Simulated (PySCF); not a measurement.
Screening by computed properties: pick the candidate that meets the target.

Each SMILES stands for a single optimised conformer of the isolated species, non-relativistic unless stated; the electronic structure was computed with PySCF and density fitting.

Dipoles, sizes and rotational constants follow the conformer. The torsions of the flexible species, by atom-mapped SMILES:
- `[CH2:1]=[CH:2][c:3]1[cH:4][n:5][cH:6][cH:7][p:8]1`: C1–C2–C3–C4 180°
- `[CH3:1][O:2][C:3](=[S:4])[O:5][SiH3:6]`: C1–O2–C3–S4 0°, O2–C3–O5–Si6 -179°
- `[SiH3:1][CH2:2][C@H:3]1[CH2:4][SiH2:5][SiH2:6]1`: Si1–C2–C3–C4 174°
- `[CH3:1][S:2][c:3]1[n:4][n:5][c:6]([F:7])[o:8]1`: C1–S2–C3–N4 0°

Problem. Wanted: dipole moment below 1 D (B3LYP/def2-SVPD) and HOMO–LUMO gap below 5.8 eV (B3LYP/def2-SVPD), at GFN2-xTB geometries. Which candidate meets both?
A. `c1(oc(nn1)SC)F`
B. `COC(=S)O[SiH3]`
C. `[SiH3]C[C@H]1C[SiH2][SiH2]1`
D. `C=Cc1cnccp1`

Solution. B. Computed values:
```
                    species  dipole moment  HOMO–LUMO gap
[SiH3]C[C@H]1C[SiH2][SiH2]1         0.67 D        7.07 eV
             COC(=S)O[SiH3]         0.93 D        5.50 eV
                C=Cc1cnccp1         1.11 D        4.27 eV
             c1(oc(nn1)SC)F         2.76 D        6.02 eV
```

Problem. Wanted: lowest triplet excitation (Tamm–Dancoff) between 3.7 eV and 4 eV (TDA B3LYP/def2-SVPD) and static isotropic polarisability below 110 au (B3LYP/def2-SVPD), at GFN2-xTB geometries. Which candidate meets both?
A. `CSc1nnc(F)o1`
B. `COC(=S)O[SiH3]`
C. `[SiH3]C[C@H]1C[SiH2][SiH2]1`
D. `C=Cc1cnccp1`
E. `C1=CP2C=CC1C=C2`

Solution. B. Computed values:
```csv
species,lowest triplet excitation (Tamm–Dancoff),static isotropic polarisability
C=Cc1cnccp1,2.62 eV,103.9 au
C1=CP2C=CC1C=C2,3.51 eV,92.1 au
COC(=S)O[SiH3],3.80 eV,80.4 au
CSc1nnc(F)o1,4.13 eV,72.5 au
[SiH3]C[C@H]1C[SiH2][SiH2]1,5.52 eV,119.7 au
```

Problem. Wanted: lowest singlet excitation above 4.7 eV (TDDFT B3LYP/def2-SVPD) and electronic spatial extent ⟨r²⟩ about the centre of nuclear charge above 1300 bohr² (B3LYP/def2-SVPD), at GFN2-xTB geometries. Which candidate meets both?
A. `C=Cc1cnccp1`
B. `COC(=S)O[SiH3]`
C. `C1=CP2C=CC1C=C2`
D. `[SiH3]C[C@H]1C[SiH2][SiH2]1`
E. `C#Cc1cn(C)cp1`

Solution. D. Computed values:
| species | lowest singlet excitation | electronic spatial extent ⟨r²⟩ about the centre of nuclear charge |
| --- | --- | --- |
| C=Cc1cnccp1 | 3.58 eV | 1076 bohr² |
| COC(=S)O[SiH3] | 4.09 eV | 994 bohr² |
| C1=CP2C=CC1C=C2 | 4.57 eV | 796 bohr² |
| C#Cc1cn(C)cp1 | 4.87 eV | 1182 bohr² |
| [SiH3]C[C@H]1C[SiH2][SiH2]1 | 6.16 eV | 1495 bohr² |

Time and hardware: 6 timed runs behind this (TDDFT B3LYP/def2-SVPD; inputs of 11 to 18 atoms) took 24 to 43 s of wall time each (median 33 s), on one thread of various Arm Neoverse and Intel Xeon processors. The hosts were shared with other jobs.
